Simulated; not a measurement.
Question: Np I, configuration [Rn] 5f5 6d1 7p1 (not the ground configuration). Calculated with a radial shooting solver on a logarithmic mesh with Libxc functionals: Dirac Kohn-Sham, PBE, spin-unpolarised, spherical densities, point nucleus; open shells are shared between the two j in proportion to 2j + 1. Some entries of the table are withheld. Estimate them.

| orbital | occ. | eigenvalue (Ry) | <r> (bohr) |
|---|---|---|---|
| 1s1/2 | 2 | -8741.645 | 0.01342 |
| 2s1/2 | 2 | -1639.071 | 0.05554 |
| 2p1/2 | 2 | -1580.533 | 0.04493 |
| 2p3/2 | 4 | -1283.436 | 0.05531 |
| 3s1/2 | 2 | -415.0599 | 0.1447 |
| 3p1/2 | 2 | (1) | 0.1359 |
| 3p3/2 | 4 | (2) | 0.1546 |
| 3d3/2 | 4 | -278.3246 | 0.1332 |
| 3d5/2 | 6 | -264.4889 | 0.1387 |
| 4s1/2 | 2 | -106.3210 | 0.3143 |
| 4p1/2 | 2 | (3) | 0.3126 |
| 4p3/2 | 4 | (4) | 0.3493 |
| 4d3/2 | 4 | -57.43637 | (5) |
| 4d5/2 | 6 | -54.14008 | (6) |
| 4f5/2 | 6 | -29.25310 | 0.3448 |
| 4f7/2 | 8 | -28.38611 | 0.3502 |
| 5s1/2 | 2 | -23.59543 | 0.6535 |
| 5p1/2 | 2 | -18.92397 | 0.6793 |
| 5p3/2 | 4 | -14.61462 | 0.7587 |
| 5d3/2 | 4 | -7.80417 | (7) |
| 5d5/2 | 6 | -7.16538 | (8) |
| 6s1/2 | 2 | -3.50567 | 1.453 |
| 6p1/2 | 2 | (9) | 1.634 |
| 6p3/2 | 4 | (10) | 1.891 |
| 5f5/2 | 2.14286 | -0.18864 | 1.498 |
| 6d3/2 | 0.4 | -0.17927 | 3.405 |
| 6d5/2 | 0.6 | -0.14859 | 3.708 |
| 7p1/2 | 0.333333 | -0.14497 | 5.639 |
| 5f7/2 | 2.85714 | -0.12447 | 1.585 |
| 7p3/2 | 0.666667 | -0.10816 | 6.547 |

Answer: 
(1) 3p1/2 eigenvalue (Ry): -388.5584
(2) 3p3/2 eigenvalue (Ry): -319.9016
(3) 4p1/2 eigenvalue (Ry): -94.36140
(4) 4p3/2 eigenvalue (Ry): -76.36491
(5) 4d3/2 <r> (bohr): 0.3456
(6) 4d5/2 <r> (bohr): 0.3566
(7) 5d3/2 <r> (bohr): 0.8483
(8) 5d5/2 <r> (bohr): 0.8766
(9) 6p1/2 eigenvalue (Ry): -2.17523
(10) 6p3/2 eigenvalue (Ry): -1.50399

Run time: the calculation behind this took 0.35 s of wall time on one thread (processor not recorded).
